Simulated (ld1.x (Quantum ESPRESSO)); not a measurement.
# How hard is this neptunium (Np) PAW potential?

| Quantity | Value |
| --- | --- |
| Element | Np |
| Generator | ld1.x (Quantum ESPRESSO) 7.5 |
| Type | PAW |
| Functional | PBEsol |
| Relativity | scalar-relativistic |
| Frozen core | [Rn] |
| Valence charge | 7 |
| Reference configuration | 5f4 6d1 7s0 7p0 (charge +2) |
| Partial waves | 7s (bound, empty): rcut 1.10, rcutus 1.45 bohr; 7s channel at 2.5 Ry: rcut 1.10, rcutus 1.45 bohr; 7p (bound, empty): rcut 3.50, rcutus 4.05 bohr; 7p channel at -0.35 Ry: rcut 3.50, rcutus 4.05 bohr; 6d (bound): rcut 2.95, rcutus 3.80 bohr; 6d channel at -0.75 Ry: rcut 2.95, rcutus 3.80 bohr; 5f (bound): rcut 1.25, rcutus 1.40 bohr; 5f channel at 2.2 Ry: rcut 1.25, rcutus 1.40 bohr |
| Local potential | all-electron potential smoothed inside 2.40 bohr (lloc = -1) |
| Core correction | Bessel-smoothed model core, default radius (core density twice the valence density) |
| Augmentation charge | GAUSS, radius 1.10 bohr |

The pseudo-atom Hamiltonian at the reference potential is diagonalised in spherical Bessel functions j_l(qr) that vanish at 20 bohr, with q² up to the cutoff. All-electron valence levels (Ry): 7s -1.1080, 7p -0.7400, 6d -1.0503, 5f -1.2883.

How do the lowest levels (Ry) of each channel move with the cutoff, and are there ghosts?

```csv
cutoff (Ry),s #1,s #2,s #3,p #1,p #2,p #3,d #1,f #1,f #2,Σ f·Δε (mRy)
8,-4.5817,-1.0639,-0.4446,-1.0364,-0.7400,-0.3382,-1.0501,-0.3637,-0.1997,3698.9
12,-4.6104,-1.0810,-0.4504,-1.6386,-0.7400,-0.3382,-1.0503,-0.3872,-0.2132,3604.5
18,-4.6364,-1.1023,-0.4579,-1.8204,-0.7400,-0.3382,-1.0503,-0.4545,-0.2427,3335.4
25,-4.6377,-1.1073,-0.4598,-1.8461,-0.7400,-0.3382,-1.0503,-0.6448,-0.2810,2574.5
35,-4.6419,-1.1077,-0.4601,-1.8479,-0.7400,-0.3382,-1.0503,-0.9926,-0.3058,1183.0
45,-4.6441,-1.1079,-0.4601,-1.8479,-0.7400,-0.3382,-1.0503,-1.1959,-0.3138,369.9
55,-4.6442,-1.1080,-0.4601,-1.8479,-0.7400,-0.3382,-1.0503,-1.2655,-0.3164,91.5
70,-4.6447,-1.1080,-0.4601,-1.8479,-0.7400,-0.3382,-1.0503,-1.2867,-0.3173,6.8
90,-4.6448,-1.1080,-0.4601,-1.8479,-0.7400,-0.3382,-1.0503,-1.2873,-0.3174,4.4
110,-4.6449,-1.1080,-0.4601,-1.8479,-0.7400,-0.3382,-1.0503,-1.2882,-0.3174,0.8
140,-4.6449,-1.1080,-0.4601,-1.8479,-0.7400,-0.3382,-1.0503,-1.2882,-0.3174,0.6
400,-4.6450,-1.1080,-0.4601,-1.8479,-0.7400,-0.3382,-1.0503,-1.2884,-0.3174,0.0
```

Result: ghost states, extra bound levels that the all-electron valence spectrum of the same l lacks: s at -63.2 eV, p at -25.1 eV (a true bound ghost makes a file unfit for plane-wave use); 10 mRy is reached at 70 Ry and 1 mRy at 110 Ry.

Test run stopped at test 1 of 7 (negative rho).

Timing: the calculation behind this took 1.7 s on one thread (processor not recorded).
